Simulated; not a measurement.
Values are calculated unless marked as measured or tabulated.
S3+, 13 electrons, occupied as [Ne] 3s2 3p0.75 4p0.25 (fractional occupations, a model configuration). Code: a radial shooting solver on a logarithmic mesh with Libxc functionals. Model: Dirac Kohn-Sham, PBE, spin-unpolarised, spherical densities, point nucleus; open shells fill j = l - 1/2 first.

Normalised radial functions P(r) = r R(r) (large component), r in bohr:

| r | 3p3/2 |
|---|---|
| 0.01025 | 0.0044 |
| 0.01335 | 0.0072 |
| 0.01725 | 0.0117 |
| 0.02246 | 0.0189 |
| 0.02924 | 0.0304 |
| 0.03808 | 0.0481 |
| 0.04958 | 0.0745 |
| 0.06405 | 0.1112 |
| 0.0834 | 0.1626 |
| 0.1086 | 0.2278 |
| 0.1414 | 0.3021 |
| 0.1841 | 0.3726 |
| 0.2398 | 0.4162 |
| 0.3097 | 0.4020 |
| 0.4033 | 0.2976 |
| 0.5251 | 0.0864 |
| 0.6838 | -0.2122 |
| 0.8903 | -0.5332 |
| 1.159 | -0.7776 |
| 1.498 | -0.8452 |
| 1.95 | -0.7025 |
| 2.539 | -0.4365 |
| 3.306 | -0.1936 |
| 4.305 | -0.0562 |
| 5.606 | -0.0095 |
| 7.242 | -0.0009 |
| 9.43 | 0.0000 |
| 12.28 | 0.0000 |

3p3/2 (empty): eigenvalue -41.578 eV, 1 radial node at r = 0.570 bohr, <r> = 1.65 bohr, 90 % of the charge inside 2.49 bohr.

Cost: the calculation behind this took 0.15 s of wall time on one thread (processor not recorded).
